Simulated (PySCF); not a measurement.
# CH4F2GeO

CH4F2GeO is a small molecule, neutral, singlet. The structure, one conformer, was relaxed in the gas phase by PBE0-D3(BJ)/def2-SVP. No frequency run checks that it is a minimum.

SMILES: [CH3][Ge]([OH])([F])[F]

```
atom   x (Å)   y (Å)   z (Å)
 Ge1  -0.471  -0.357   0.026
  C2   1.323   0.301   0.060
  O3  -1.620   0.875  -0.441
  F4  -0.984  -1.008   1.545
  F5  -0.655  -1.709  -1.039
  H6   1.393   1.185  -0.587
  H7   2.006  -0.479  -0.302
  H8   1.591   0.577   1.089
  H9  -2.538   0.592  -0.358
```

Shieldings: GIAO PBE0/pcSseg-2. Shifts are against computed references at the same level: C TMS (σ 184.1 ppm), H TMS (σ 31.24 ppm). Core levels by delta-SCF with SCAN, pcX-2 on the ionised atom and pcseg-1 elsewhere, spin-free X2C; from the vacuum level, for chosen atoms.

Problem. Give the NMR and core-level values of the distinct atoms.

Solution. 
| atoms | bonded to | σ (ppm) | δ (ppm) | core level (eV) |
| --- | --- | --- | --- | --- |
| Ge1 | 1 C + 2 F + 1 O | 1323.6 | - | - |
| C2 | 1 Ge + 3 H | 189.3 | -5.2 | 1s 291.63 |
| O3 | 1 Ge + 1 H | 273.4 | - | 1s 538.97 |
| F4 | 1 Ge | 327.2 | - | 1s 691.77 |
| F5 | 1 Ge | 324.3 | - | 1s 691.73 |
| H6 H7 H8 | 1 C | 30.44 | 0.81 | - |
| H9 | 1 O | 29.48 | 1.76 | - |

Values are those of this one static structure, with the three H of a rotating XH3 group averaged; atoms that internal rotation interchanges would show their mean in an NMR spectrum.

Problem. By CAM-B3LYP/def2-SVPD (TDDFT singlets, Tamm-Dancoff triplets, ionisation by delta-SCF), where does absorption start, and what does vertical ionisation take?

Solution. The lowest singlet lies at 8.03 eV (f 0.038), the strongest of the first 6 at 9.24 eV (f 0.245), the lowest triplet at 7.51 eV; vertical ionisation takes 12.80 eV.

Shieldings and excitations lack spin-orbit coupling, which matters at and next to atoms heavier than Zn.

Cost: 3 timed runs behind this (inputs of 9 atoms) took 8.5 to 60 s of wall time each, on one thread of AMD EPYC 9R45. Among them: PBE0/pcSseg-2 NMR shielding, 18 s; TDDFT CAM-B3LYP/def2-SVPD, 60 s. This isn't a like-for-like benchmark. The hosts were shared with other jobs.
